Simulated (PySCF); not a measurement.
C7H4Br2O.
Cartesian coordinates in Å at the PBE0-D3(BJ)/def2-SVP level; atoms count from 1:
```xyz
14
C7H4Br2O angstrom
O      2.3423   -2.0315   -0.2907
C      2.1471   -0.8917   -0.0328
Br     3.6780    0.3294    0.1172
C      0.8154   -0.2781    0.2008
C      0.6105    1.0765    0.4772
C     -0.6822    1.5511    0.6789
C     -1.7726    0.6874    0.6087
C     -1.5590   -0.6648    0.3320
Br    -3.0317   -1.8353    0.2369
C     -0.2760   -1.1563    0.1263
H      1.4654    1.7511    0.5328
H     -0.8460    2.6089    0.8947
H     -2.7873    1.0566    0.7680
H     -0.1008   -2.2106   -0.0917
```

All values: PBE0/pcSseg-1 (PySCF, non-relativistic), on one gas-phase PBE0-D3(BJ)/def2-SVP geometry that isn't relaxed in the solvent. The solvent is an IEF-PCM continuum (van der Waals radii × 1.2). Specific hydrogen bonds and non-electrostatic terms are outside this model. Spin–orbit coupling is left out although an atom past zinc is present.

```tsv
run	E − E(gas) (kcal/mol)	HOMO (eV)	HOMO–LUMO gap (eV)	dipole (D)
gas	0.00	-7.67	5.14	3.41
P	-1.82	-7.58	5.12	3.83
Q	-4.61	-7.51	5.09	4.51
```

**Question.** The runs were made in cyclohexane and dimethylsulfoxide. Which run belongs to which solvent?

**Answer.** P = cyclohexane, Q = dimethylsulfoxide. The dielectric constants are 2.017 (cyclohexane), 46.83 (dimethylsulfoxide), and the energy falls further as ε rises. In this model the ground state sees the solvent through ε alone.

**Question.** How constant is the ratio of the lowering to (ε − 1)/(2ε + 1)?

**Answer.** 
```tsv
solvent	(ε − 1)/(2ε + 1)	E − E(gas) (kcal/mol)	ratio (kcal/mol)	polarisation term (kcal/mol)
cyclohexane	0.202	-1.82	-9.0	-1.93
dimethylsulfoxide	0.484	-4.61	-9.5	-5.34
```

The ratio changes by +5.8 % in size from cyclohexane to dimethylsulfoxide. The polarisation term is half the interaction of the solute with the induced surface charges.

Timing: 3 timed runs behind this (PBE0/pcSseg-1 NMR shielding; inputs of 14 atoms) needed 52 to 64 s of wall time each, on one thread of Arm Neoverse V1. The hosts were shared with other jobs.
